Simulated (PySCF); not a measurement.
The vertical singlet excitations below were computed for one of the candidates. The calculation used PySCF 2.14.0, density-fitted response routines, TDDFT CAM-B3LYP/def2-SVPD, vertical, gas phase, core orbitals frozen in the response. Geometries: GFN2-xTB, one conformer each.

```
state  ν̃ (cm⁻¹)       f     main configurations (H = HOMO, L = LUMO)
   S1      52520   0.020          H→L (39%), H→L+1 (32%), H→L+2 (19%)
   S2      57940  0.0020      H-3→L+1 (15%), H-2→L (14%), H-1→L (13%)
   S3      58920   0.013                                  H-1→L (37%)
   S4      59990   0.073        H→L+6 (21%), H→L+3 (20%), H-1→L (17%)
   S5      60390  0.0077    H-1→L+2 (20%), H-2→L (18%), H-3→L+2 (13%)
   S6      60780  0.0039   H-1→L+1 (21%), H-1→L+2 (10%), H-2→L+2 (9%)
   S7      62160   0.039        H-1→L (12%), H-2→L+2 (11%), H→L (10%)
   S8      63550   0.073  H-1→L+3 (29%), H-1→L+1 (20%), H-1→L+4 (12%)
```

Triplets computed (Tamm–Dancoff): 6.01, 6.13, 6.52 eV.

Orbital energies (eV): HOMO-3 -11.18, HOMO-2 -11.08, HOMO-1 -9.71, HOMO -9.23, LUMO 0.53, LUMO+1 0.92, LUMO+2 0.96.

Question: Which candidate is it? All have the formula C3H9FN2Si2.
A. `N#C[SiH2]C[C@@H](F)[SiH2]N`
B. `[H]/N=C\C=C/N([SiH3])[SiH2]F`
C. `C=C(F)CN1[SiH2]N[SiH2]1`

Answer: A. Its S1, at 6.51 eV, is the highest among the candidates; the nearest of the others has S1 at 5.15 eV. S1 is HOMO→LUMO (39%), HOMO→LUMO+1 (32%), HOMO→LUMO+2 (19%). Löwdin shares by element: HOMO nitrogen 54% or more, hydrogen 15% or more, silicon 14% or more (atoms not listed hold the other 17%); LUMO silicon 31%, carbon 13% or more, nitrogen 12% or more (atoms not listed hold the other 44%). At the same level the other candidates give, for their lowest levels:
- `C=C(F)CN1[SiH2]N[SiH2]1`: 5.15 eV (f 0.009); 5.62 eV (f 0.003); 6.29 eV (f 0.036); 6.53 eV (f 0.021); 6.75 eV (f 0.022); T1 4.46 eV; HOMO -8.09, LUMO 0.34 eV
- `[H]/N=C\C=C/N([SiH3])[SiH2]F`: 4.78 eV (f 0.024); 5.19 eV (f 0.455); 5.50 eV (f 0.004); 5.84 eV (f 0.004); 6.54 eV (f 0.021); T1 3.19 eV; HOMO -7.86, LUMO -0.01 eV

The values belong to the conformer `[N:1]#[C:2][SiH2:3][CH2:4][C@@H:5]([F:6])[SiH2:7][NH2:8]`: C2–Si3–C4–C5 64°, Si3–C4–C5–F6 55°, C4–C5–Si7–N8 -59°, H–N8–Si7–C5 -45°, H–N8–Si7–C5 177°.

Run times: 3 timed runs behind this (TDDFT CAM-B3LYP/def2-SVPD; inputs of 17 atoms) took 71 s to 3.6 min of wall time each, on one thread of AMD EPYC or Arm Neoverse N1 (where recorded). Some hosts were shared, so the times are rough.
